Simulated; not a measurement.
One change: `B[SiH](F)CC` becomes `B[SiH](F)BCl`.

PBE0-D4/def2-TZVP geometries, multiplicity 1. Each molecule was computed in one conformer, which needn't be the lowest.

| property | `B[SiH](F)CC` |
| --- | --- |
| LUMO energy (PBE/def2-TZVPP) / eV | -3.52 |
| LUMO energy (PBE0/def2-TZVPP) / eV | -2.53 |
| LUMO energy (ωB97M-V/def2-TZVPP) / eV | -0.58 |
| HOMO energy (PBE/def2-TZVPP) / eV | -6.75 |
| HOMO–LUMO gap (B3LYP/def2-TZVPP) / eV | 5.10 |
| HOMO–LUMO gap (PBE/def2-TZVPP) / eV | 3.23 |

Problem. Give the same properties after the change, and the shifts. (An estimate is asked.)

Solution. The calculation gave: 
| property | `B[SiH](F)BCl` | shift |
| --- | --- | --- |
| LUMO energy (PBE/def2-TZVPP) / eV | -3.88 | -0.36 |
| LUMO energy (PBE0/def2-TZVPP) / eV | -2.96 | -0.43 |
| LUMO energy (ωB97M-V/def2-TZVPP) / eV | -1.00 | -0.42 |
| HOMO energy (PBE/def2-TZVPP) / eV | -6.62 | 0.13 |
| HOMO–LUMO gap (B3LYP/def2-TZVPP) / eV | 4.51 | -0.59 |
| HOMO–LUMO gap (PBE/def2-TZVPP) / eV | 2.75 | -0.48 |

With PBE0 the HOMO rises by 0.18 eV and the LUMO falls by 0.43 eV, so the gap narrows by about 0.61 eV. PBE moves the HOMO by 0.13 eV and ωB97M-V by 0.25 eV.

B3LYP here is the variant with VWN-RPA as its local correlation; programs differ in this.

Wall-clock times of runs on species here (9 to 13 atoms): PBE0-D4/def2-TZVPP single point (2 runs), 2.3 to 2.7 s each; B97M-V/def2-TZVPP single point, 7.5 s; wB97M-V/def2-TZVPP single point (2 runs), 8.5 to 11 s each; PBE0-D4/def2-TZVP relaxation (2 runs), 22 to 27 s each; PBE0-D4/def2-TZVP vibrational analysis, 85 s. They ran on 4 threads of Arm Neoverse V2. The hosts were shared, and the program was a development build.
